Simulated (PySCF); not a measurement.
# Broadened absorption spectrum of C5H9F3Ge

C5H9F3Ge.
SMILES with atom numbers: `[CH3:1][C:2]1([C:3]([F:4])([F:5])[F:6])[CH2:7][GeH2:8][CH2:9]1` (hydrogens: H10, H11, H12 on C1; H13, H14 on C7; H15, H16 on Ge8; H17, H18 on C9)

Geometry (PBE0-D3(BJ)/def2-SVP, Å), atoms numbered from 1 in this order:
```
atom  x, y, z in Å
C1    -1.3143    0.5608    1.1684
C2    -0.3355    0.0098    0.1388
C3    -1.0708   -0.9734   -0.7587
F4    -1.5772   -2.0000   -0.0667
F5    -0.2609   -1.4950   -1.6939
F6    -2.0876   -0.3926   -1.4043
C7     0.3343    1.1046   -0.7500
Ge8    2.0740    0.1836   -0.5674
C9     0.9068   -0.7028    0.7593
H10   -2.1479    1.0871    0.6802
H11   -0.7949    1.2733    1.8254
H12   -1.7276   -0.2451    1.7931
H13   -0.1208    1.2519   -1.7386
H14    0.3431    2.0732   -0.2289
H15    2.5518   -0.6575   -1.7598
H16    3.2401    1.0205   -0.0054
H17    0.8445   -1.7982    0.8098
H18    1.1048   -0.3232    1.7726
```

Method: TDDFT B3LYP/def2-SVPD, vertical, gas phase, core orbitals frozen in the response in PySCF. The B3LYP/def2-SVPD calculation is non-relativistic and has no spin–orbit coupling, an omission that weighs most on germanium.

Computed states:

| state | E (eV) | f |
| --- | --- | --- |
| S1 | 6.96 | 0.014 |
| S2 | 7.12 | 0.072 |
| S3 | 7.24 | 0.0002 |
| S4 | 7.45 | 0.036 |
| S5 | 7.47 | 0.063 |
| S6 | 7.74 | 0.258 |
| S7 | 7.81 | 0.0000 |
| S8 | 8.04 | 0.0003 |
| S9 | 8.20 | 0.010 |
| S10 | 8.23 | 0.0038 |

Broadening: Gaussians 0.25 eV wide at half height, area fixed by f = 4.319×10⁻⁹ ∫ε dν̃. The cross-section is σ = 3.8235×10⁻²¹ ε cm², given in Mb (10⁻¹⁸ cm²). The width is an assumption, not a result. The curve ends short of the highest state used, and states not computed would add to its high-energy end.

Question: Give the broadened spectrum and its maxima.

Answer: 
```csv
E (eV),σ (Mb)
6.58,0.01
6.61,0.03
6.64,0.06
6.67,0.14
6.70,0.30
6.73,0.58
6.76,1.06
6.79,1.82
6.82,2.94
6.85,4.51
6.88,6.62
6.91,9.34
6.94,12.72
6.97,16.72
7.00,21.10
7.03,25.44
7.06,29.08
7.09,31.32
7.12,31.68
7.15,30.07
7.18,26.94
7.21,23.23
7.24,20.07
7.27,18.52
7.30,19.28
7.33,22.44
7.36,27.48
7.39,33.40
7.42,38.97
7.45,43.27
7.48,46.05
7.51,48.00
7.54,50.60
7.57,55.55
7.60,63.97
7.63,75.65
```

Maxima: 174 nm (7.11 eV), ε about 8300, made up of S2 (93%) (ε in L mol⁻¹ cm⁻¹; maxima over ε = 5, shares over 10%). At its high-energy end, 7.63 eV, the curve is still rising (ε about 20000, from S5 and S6).

Question: What would ε be at 7.11 eV, the highest of these maxima, with half the width (0.125 eV)?

Answer: About 15300 L mol⁻¹ cm⁻¹ against 8310, a factor of about 1.8; a lone state at its own centre would give exactly 2.

Question: Coming from long wavelengths, where does ε first pass 100 L mol⁻¹ cm⁻¹?

Answer: At about 185 nm (6.71 eV), 0.25 eV below S1.

All these states lie below the vertical ionisation energy of 10.09 eV (ΔSCF).

One conformer stands for the species.

The TDDFT B3LYP/def2-SVPD run behind this (18 atoms in its input) needed 6.7 min of wall time on one thread of Arm Neoverse V1, with a peak memory of 1.2 GiB. The host was shared with other jobs, which can slow a run.
